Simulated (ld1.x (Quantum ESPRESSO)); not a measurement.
An odd input for ld1.x (Quantum ESPRESSO) 7.5 (Pu (Z = 94))

Command:

```bash
ld1.x < Pu.in > Pu.out
```

Input:

```
&input
   title='Pu', zed=94., rel=1, dft='PZ', iswitch=3,
   config='[Rn] 5f6 6d0 7s1 7p0',
   nld=4, rlderiv=3.75, eminld=-6.0, emaxld=5.0, deld=0.02
 /
 &inputp
   pseudotype=3, lpaw=.true., tm=.true., lloc=-2, rcloc=2.45,
   nlcc=.true., new_core_ps=.true.,
   which_augfun='PSQ', rmatch_augfun=1.15,
   file_wfcaegen='ae.wfc', file_wfcncgen='nc.wfc', file_beta='beta', file_chi='chi', file_wfcusgen='us.wfc'
 /
8
6S  1  0   2.00   0.00  1.80  2.45  0.0
7S  2  0   1.00   0.00  1.80  2.45  0.0
6P  2  1   6.00   0.00  2.30  2.65  0.0
7P  3  1   0.00   0.00  2.30  2.65  0.0
6D  3  2   0.00   0.00  2.45  3.45  0.0
6D  3  2   0.00   4.25  2.45  3.45  0.0
5F  4  3   6.00   0.00  1.25  1.30  0.0
5F  4  3   0.00   0.70  1.25  1.30  0.0
 &test
   configts(1)='5f6 6s2 6p6 6d0 7s1 7p0'
 /
```

This is an input that runs to its end, with one change: file_pseudopw left out.

**Question.** How does the run end?

**Answer.** The program runs through. The occupied levels of the test differ from the all-electron ones by at most 0.00002 Ry (unchanged input: 0.00002 Ry). No file is written.

```
     eps = 3.1E-15  iter =  4

     Etot =  -59112.430657 Ry,  -29556.215329 Ha, -804265.591274 eV
     Etotps = -1070.141966 Ry,    -535.070983 Ha,  -14560.023185 eV

     Ekin =     297.678781 Ry,     148.839391 Ha,    4050.126148 eV
     Encl =    -536.994685 Ry,    -268.497343 Ha,   -7306.184893 eV
     Ehrt =     121.723324 Ry,      60.861662 Ha,    1656.130196 eV
     Ecxc =    -952.549386 Ry,    -476.274693 Ha,  -12960.094635 eV
     (Ecc =     -89.877800 Ry,     -44.938900 Ha,   -1222.849771 eV)

     ---------------------- End of pseudopotential test ----------------------
```

Of two timed runs behind this, the shorter needed 0.99 s of wall time and the longer 3.5 s, on one thread (processor not recorded).
